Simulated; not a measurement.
Values are calculated unless marked as measured or tabulated.
Excited configurations of the thorium ion Th3+: one electron is placed in a higher orbital outside [Rn]. The ground configuration is [Rn] 5f1. Code: a radial shooting solver on a logarithmic mesh with Libxc functionals. Model: scalar-relativistic Kohn-Sham, BLYP, spin-polarised, spherical densities, finite nucleus; open shells are filled with parallel spins first (spin-orbit coupling, left out, can overturn this in heavy ions); Fermi nuclear charge, rms radius 5.7848 fm. Excitation = E - E(ground); binding = E(ion) - E, where the ion is the core of charge +4; n* = 4/sqrt(2 binding) in atomic units, and the quantum defect is n - n*.

outer orbital,excitation (eV),binding (eV),n*,quantum defect,eigenvalue (eV),<r> (bohr)
6d,1.976,27.232,2.827,3.173,-23.056,2.591
6f,15.903,13.304,4.045,1.955,-11.216,4.720
7s,2.939,26.268,2.879,4.121,-23.108,3.302
7p,8.795,20.413,3.266,3.734,-17.901,3.974
7d,15.079,14.129,3.925,3.075,-12.445,5.308
7f,20.335,8.872,4.953,2.047,-7.700,8.005

The Delta-SCF ionisation energy is 29.208 eV (NIST Atomic Spectra Database: 28.65 eV, measured). Self-interaction in the functional shifts the binding energies and quantum defects, so they are the method's values and not measured ones. Open shells are spherical and high-spin; term and fine-structure splittings are not resolved. Spin-orbit splitting is averaged out at the scalar-relativistic level.

Run times: 8 timed runs behind this needed 0.39 to 0.54 s of wall time each (median 0.43 s), on one thread (processor not recorded).
